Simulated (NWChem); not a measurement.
Isomers of C₂H₄N₂Si, each optimised at PBE0/def2-SVP with NWChem, gas phase unless a solvent is named. Flexible species stand in one conformer each, which need not be the lowest.  Relative energies count from the lowest isomer at each level and are electronic, without zero-point energy, on those geometries.

A: N#C/N=C\[SiH3]
B: N1[SiH2]N=CC=1
C: C1=NC=N[SiH2]1
D: N#C/C=N\[SiH3]

Rank them by relative energy, PBE/def2-TZVP (kcal/mol), lowest first.

B (0.0), C (11.7), D (18.5), A (31.8)
